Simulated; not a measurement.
The numbers below are computed, except where a source is named.
Task: Coulomb parameter of the 3d shell of the manganese ion Mn+ in the model configuration [Ar] 3d3.5 4s1 4p1.5, as a second difference U = [E(n + 1) + E(n - 1) - 2 E(n)] / (1)^2 with all orbitals relaxed. "Bare": the charge of the atom changes with n. "Screened": the 4p shell takes up the change at fixed total charge, which measures U(3d,3d) + U(4p,4p) - 2 U(3d,4p). Code: a radial shooting solver on a logarithmic mesh with Libxc functionals. Model: Dirac Kohn-Sham, PBE, spin-unpolarised, spherical densities, point nucleus; open shells are shared between the two j in proportion to 2j + 1. Estimate both.

Result: U(bare) = 15.582 eV, U(screened by 4p) = 5.720 eV, against the Slater integral F0(3d,3d) = 24.063 eV with frozen orbitals.

Timing: 5 timed runs behind this took 0.09 to 0.1 s of wall time each (median 0.09 s), on one thread (processor not recorded).
